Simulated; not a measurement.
`CO[SiH2]O[SiH3]` + NH₃ → `N[SiH2]O[SiH3]` + CH₃OH  (ligand exchange at the Si–O bond)

Gas-phase electronic energies from the program, PBE0-D4/def2-TZVP geometries. CCSD(T)/CBS is the MP2 limit (def2-TZVPP, def2-QZVPP) plus CCSD(T) − MP2 in def2-TZVPP, frozen cores. This one scheme is used for every species. DFT in def2-TZVPP. Each species was taken in one conformer, which may not be the lowest.

`CO[SiH2]O[SiH3]`:

Cartesian coordinates in Å:
```
C -0.821 -1.871 0.772
O 0.274 -1.546 -0.056
Si 1.285 -0.295 0.220
O 0.539 1.148 0.055
Si -0.321 2.091 -0.969
H -1.132 -2.892 0.547
H -0.555 -1.815 1.835
H -1.665 -1.199 0.588
H 2.361 -0.430 -0.784
H 1.785 -0.340 1.616
H -0.261 3.488 -0.476
H 0.247 2.021 -2.342
H -1.736 1.640 -1.006
```

NH₃:

```xyz
4

N     0.282   -0.012    0.000
H    -0.056    0.902   -0.278
H    -0.124   -0.685   -0.639
H    -0.101   -0.205    0.917
```

`N[SiH2]O[SiH3]`:

Z-matrix (Å, degrees):
```
Si
O 1 1.640
N 1 1.701 2 114.3
H 1 1.483 2 107.7 3 119.4
H 1 1.484 2 107.7 3 -119.4
Si 2 1.630 1 148.8 3 178.7
H 3 1.007 1 121.3 2 -75.2
H 3 1.007 1 121.3 2 75.3
H 6 1.484 2 108.5 1 -179.2
H 6 1.487 2 110.5 1 61.0
H 6 1.487 2 110.5 1 -59.4
```

CH₃OH:

```xyz
6

C     0.087    0.344   -0.026
O    -0.415   -0.824    0.581
H    -0.022    1.153    0.697
H    -0.470    0.619   -0.930
H     1.151    0.258   -0.282
H    -0.331   -1.550   -0.039
```

| species | BLYP-D4 energy (Eh) |
| --- | --- |
| `CO[SiH2]O[SiH3]` | -772.52863 |
| NH₃ | -56.56219 |
| `N[SiH2]O[SiH3]` | -713.33331 |
| CH₃OH | -115.73842 |

(1) Work out ΔE.

Largest T1 diagnostic among the species: 0.011.

## Answers

(1) ΔE = (-713.33331) + (-115.73842) − (-772.52863) − (-56.56219) = 0.01909 Eh = +12.0 kcal/mol. CCSD(T)/CBS gives +11.6 kcal/mol.

The D4 term adds +1.1 kcal/mol with B3LYP and +0.7 kcal/mol with PBE0; it sums over pairs of atoms, weighted by their polarisabilities, and B3LYP, whose exchange is more repulsive, gets the larger term. Leaving LDA and LC-ωPBE aside and taking each functional with its dispersion term where it has one, the values, not all of them listed here, spread over 1.7 kcal/mol, from HSE06-D4 to BHLYP-D4.

B3LYP here is the variant with VWN-RPA as its local correlation; programs differ in this.

Wall times of runs on species here (4 to 13 atoms): LC-wPBE/def2-TZVPP single point, 0.75 s on 2 threads; PBE0-D4/def2-TZVPP single point (4 runs), 0.46 to 4 s each on 2 to 4 threads; HSE06-D4/def2-TZVPP single point, 2.2 s on 4 threads; PBE0-D4/def2-TZVP relaxation (4 runs), 2.4 s to 2.4 min each on 2 to 4 threads; CCSD(T)/def2-TZVPP single point (4 runs), 1.6 s to 5 min each on 2 to 4 threads; PBE0-D4/def2-TZVP vibrational analysis (4 runs), 7.5 s to 3.3 min each on 2 to 4 threads. They ran on AMD EPYC 7R13 or Arm Neoverse V1 (where recorded). Some hosts were shared with other jobs. The program was a development build.
